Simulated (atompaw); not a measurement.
## Pseudopotential generation for promethium: PAW (atompaw), PBE, scalar-relativistic.

Pm, PAW, made with atompaw 4.2.0.5 (PBE, scalar-relativistic). Core [Kr] 4d10 5s2, reference 4f5 5p6 5d0 6s1 6p0 (charge +1). Waves: 6s (bound): rc 3.00 bohr; 6s channel at 2.7 Ry: rc 3.00 bohr; 5p (bound): rc 1.90 bohr; 6p (bound, empty): rc 3.00 bohr; 5d (bound, empty): rc 3.00 bohr; 5d channel at 3.65 Ry: rc 3.00 bohr; 4f (bound): rc 1.40 bohr; 4f channel at -0.25 Ry: rc 1.40 bohr. Local part: troulliermartins scheme with l = 4 at 1 Ry, radius 2.40 bohr. Core correction: smooth core density matched at 2.15 bohr. Augmentation charge: besselshape compensation charge, radius 2.75 bohr; PAW radius 3.00 bohr; waves and projectors: modrrkj vanderbiltortho.

All-electron outer shells of the reference configuration (PBE, scalar-relativistic, ld1.x):

```json
{"shell": "4d", "level (eV)": "-128.75", "outermost node (bohr)": "0.29", "outermost maximum (bohr)": "0.60"}
{"shell": "5s", "level (eV)": "-47.94", "outermost node (bohr)": "0.70", "outermost maximum (bohr)": "1.29"}
{"shell": "5p", "level (eV)": "-28.72", "outermost node (bohr)": "0.75", "outermost maximum (bohr)": "1.46"}
{"shell": "6s", "level (eV)": "-8.31", "outermost node (bohr)": "1.73", "outermost maximum (bohr)": "3.50"}
{"shell": "4f", "level (eV)": "-8.15", "outermost node (bohr)": "–", "outermost maximum (bohr)": "0.64"}
{"shell": "5d", "level (eV)": "-7.27", "outermost node (bohr)": "0.86", "outermost maximum (bohr)": "2.12"}
{"shell": "6p", "level (eV)": "-5.27", "outermost node (bohr)": "2.06", "outermost maximum (bohr)": "4.43"}
```

Task: Is a potential produced?

Result: No. atompaw 4.2.0.5 stopped with "atompaw: The overlap operator has at least one negative eigenvalue!": the overlap operator built from these waves and projectors is not positive definite.

Timing: the atompaw run behind this lasted 11 s of wall time on one thread (processor not recorded).
